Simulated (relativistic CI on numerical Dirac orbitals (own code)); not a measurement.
## Md LXXVIII: sensitivity of the levels to the model

Base calculation: Dirac-Coulomb-Breit CI, KLI orbitals optimised for each configuration, a model potential for QED, unscaled Slater integrals.

Configurations in the expansion (outside the closed core [Ne]): 3s²3p⁶3d⁶, 3s²3p⁵3d⁷, 3s²3p⁴3d⁸, 3s3p⁶3d⁷, 3p⁶3d⁸, 3s3p⁵3d⁸, 3s²3p⁶3d⁵4s, 3s²3p⁶3d⁵4p, 3s²3p⁴3d⁷4s, 3s²3p⁶3d⁵4d, 3s²3p⁵3d⁶4s, 3s²3p⁶3d⁵4f, 3s²3p⁶3d⁴4s², 3s²3p⁶3d⁵5s, 3s3p⁶3d⁶4s, 3s²3p⁵3d⁵4s². Levels of other configurations are missing.

Variants: (1) only the first configuration. Shifts of the energy above 3s²3p⁶3d⁶ ³F4, in eV, for the lowest level and the first level of each name with at least 55 % of one term (blank where a level changes its place among those of its configuration and J or its character, or is not in the variant):

```
         Level     Base   Δ(1)
 3s²3p⁶3d⁶ ³F4     0.00   0.00
 3s²3p⁶3d⁶ ³P0    45.15  +2.12
 3s²3p⁶3d⁶ ³H6   304.15  -1.38
 3s²3p⁶3d⁶ ³G5   305.38  -1.03
 3s²3p⁶3d⁶ ³F3   345.17  +0.55
 3s²3p⁶3d⁶ ³P1   345.45  +0.77
 3s²3p⁶3d⁶ ⁵D2   597.83  -0.60
 3s²3p⁶3d⁶ ⁵D0   601.58  -0.38
 3s²3p⁶3d⁶ ³H5   609.65  -1.29
 3s²3p⁶3d⁶ ¹I6   612.62  -1.58
 3s²3p⁶3d⁶ ¹S0   709.82  +2.28
3s²3p⁵3d⁷ ³P°0   806.09       
3s²3p⁵3d⁷ ³F°4   830.12       
3s²3p⁵3d⁷ ⁵G°5  1093.02
```

At this charge energies of transitions that change n are usually good to better than 1 %, and those within a shell (Δn = 0) to a few per cent.

Ionisation energy from the two ground configurations alone: base 10216.9 eV. The NIST ASD value (theoretical) is 10220 eV.

LS names give the leading component of a level, which can be under half, so a name can repeat, a term be missing and a line seem to break the LS rules.

Of two timed runs behind this, the shorter needed 0.04 s of wall time and the longer 1.1 s, on one thread (processor not recorded).
